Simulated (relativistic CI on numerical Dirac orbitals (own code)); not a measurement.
# Level scheme of Db XXXIII

Calculated at this level of theory: Dirac-Coulomb-Breit CI, KLI orbitals optimised for each configuration, a model potential for QED, unscaled Slater integrals (own radial code, finite nucleus).

Configurations in the expansion (outside the closed core [Kr] 4d10 4f14): 5s²5p⁶5d⁵, 5s²5p⁶5d⁴5f, 5s²5p⁵5d⁶, 5s²5p⁶5d³5f6s, 5s²5p⁶5d⁴6p, 5s²5p⁶5d³6s6p, 5s²5p⁶5d³6s², 5s²5p⁶5d²5f6s², 5s²5p⁶5d²6s²6p, 5p⁶5d⁷, 5p⁵5d⁸. Double excitations out of closed p, d and f shells are left out; levels of such configurations are missing from the list, as are those of other unlisted configurations, and high levels can miss mixing partners.

The lowest level is 5s²5p⁶5d⁵ ²D5/2, with 26 % of that term; Hund's rules for 5s²5p⁶5d⁵ give ⁶S with J = 5/2, of which the calculation keeps J, while another term leads.

| No. | Configuration | Term | J | E (cm⁻¹) | % | Landé g |
| --- | --- | --- | --- | --- | --- | --- |
| 1 | 5s²5p⁶5d⁵ | ²D | 5/2 | 0 | 26 | 1.271 |
| 2 | 5s²5p⁶5d⁵ | ⁶S | 5/2 | 173103 | 34 | 1.338 |
| 3 | 5s²5p⁶5d⁵ | ⁴G | 7/2 | 203290 | 31 | 1.172 |
| 4 | 5s²5p⁶5d⁵ | ⁴D | 3/2 | 206749 | 38 | 1.147 |
| 5 | 5s²5p⁶5d⁵ | ²H | 11/2 | 209756 | 45 | 1.103 |
| 6 | 5s²5p⁶5d⁵ | ²G | 9/2 | 221474 | 34 | 1.137 |
| 7 | 5s²5p⁶5d⁵ | ²D | 5/2 | 230248 | 36 | 1.132 |
| 8 | 5s²5p⁶5d⁵ | ⁴P | 1/2 | 239006 | 38 | 1.767 |
| 9 | 5s²5p⁶5d⁵ | ²F | 7/2 | 240954 | 40 | 1.069 |
| 10 | 5s²5p⁶5d⁵ | ²D | 3/2 | 282791 | 64 | 0.805 |
| 11 | 5s²5p⁶5d⁵ | ⁶S | 5/2 | 373414 | 36 | 1.327 |
| 12 | 5s²5p⁶5d⁵ | ⁴D | 7/2 | 396645 | 52 | 1.214 |
| 13 | 5s²5p⁶5d⁵ | ⁴G | 11/2 | 400514 | 50 | 1.097 |
| 14 | 5s²5p⁶5d⁵ | ⁴G | 9/2 | 404464 | 64 | 1.148 |
| 15 | 5s²5p⁶5d⁵ | ⁴D | 1/2 | 412982 | 79 | 0.448 |
| 16 | 5s²5p⁶5d⁵ | ²I | 13/2 | 416098 | 100 | 1.074 |
| 17 | 5s²5p⁶5d⁵ | ⁴P | 3/2 | 417608 | 54 | 1.169 |
| 18 | 5s²5p⁶5d⁵ | ²F | 5/2 | 420954 | 42 | 1.025 |
| 19 | 5s²5p⁶5d⁵ | ²H | 9/2 | 435771 | 52 | 1.108 |
| 20 | 5s²5p⁶5d⁵ | ²G | 7/2 | 442137 | 61 | 0.991 |
| 21 | 5s²5p⁶5d⁵ | ⁴F | 5/2 | 443827 | 65 | 1.055 |
| 22 | 5s²5p⁶5d⁵ | ²D | 3/2 | 446908 | 83 | 0.865 |
| 23 | 5s²5p⁶5d⁵ | ⁴P | 1/2 | 460682 | 47 | 1.754 |
| 24 | 5s²5p⁶5d⁵ | ²G | 7/2 | 462738 | 48 | 1.036 |
| 25 | 5s²5p⁶5d⁵ | ²G | 9/2 | 484002 | 80 | 1.108 |
| 26 | 5s²5p⁶5d⁵ | ²P | 3/2 | 518543 | 74 | 1.186 |
| 27 | 5s²5p⁶5d⁵ | ²D | 5/2 | 528929 | 81 | 1.184 |
| 28 | 5s²5p⁶5d⁵ | ⁴P | 5/2 | 600803 | 34 | 1.249 |
| 29 | 5s²5p⁶5d⁵ | ²F | 7/2 | 624723 | 29 | 1.188 |
| 30 | 5s²5p⁶5d⁵ | ⁴D | 3/2 | 630457 | 31 | 1.008 |

Energies count from the lowest computed level.

The mean weight of the leading LS term, summed over parents, in these 30 levels is 52 %, and that of the leading jj configuration (from the same eigenvectors) 98 %, so jj coupling describes them better and the LS labels are nominal.

At this charge energies of transitions that change n are usually good to better than 1 %, and those within a shell (Δn = 0) to a few per cent. Terms inside the open d or f shell come out 10 to 20 % too wide with unscaled integrals.

LS names give the leading component of a level, which can be under half, so a name can repeat, a term be missing and a line seem to break the LS rules.

The calculation behind this took 1.2 s of wall time on one thread of Arm Neoverse V2. The host was shared with other jobs.
